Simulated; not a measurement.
Kinetic energies: the exact non-interacting value of the Kohn-Sham orbitals and orbital-free approximations, as 100 (|E| - |E exact|)/|E exact|, negative where the magnitude is too small. Species: C4+ [He]; Ba [Xe] 6s2; Br2+ [Ar] 3d10 4s2 4p3; Sr [Kr] 5s2. All-electron calculation, non-relativistic Kohn-Sham, exchange-only PBE, spin-polarised, spherical densities, point nucleus. Program: a radial shooting solver on a logarithmic mesh with Libxc functionals. Every spin shell is full or empty, so the densities are truly spherical. Functionals are evaluated on that one density, not self-consistently.

| functional | C4+ | Ba | Br2+ | Sr |
|---|---|---|---|---|
| exact (hartree) | 32.2974 | 7882.72 | 2570.96 | 3131.10 |
| Thomas-Fermi | -9.00 | -5.15 | -5.95 | -5.76 |
| von Weizsacker | 0.00 | -59.95 | -53.15 | -54.48 |
| TF + vW | +91.00 | +34.90 | +40.90 | +39.76 |
| TF + vW/9 | +2.12 | -0.70 | -0.74 | -0.70 |
| TF + vW/5 | +11.00 | +2.86 | +3.42 | +3.34 |
| Thakkar | +1.89 | -0.64 | -0.49 | -0.48 |
| Pearson | -2.88 | -0.92 | -1.10 | -1.02 |
| LKT | +61.71 | +18.34 | +22.05 | +21.33 |
| PG1 | +54.29 | +14.37 | +17.43 | +16.84 |
| Ernzerhof | +5.86 | -0.44 | -0.39 | -0.38 |

Time and hardware: 4 timed runs behind this took 0.1 to 0.37 s of wall time each, on one thread (processor not recorded).
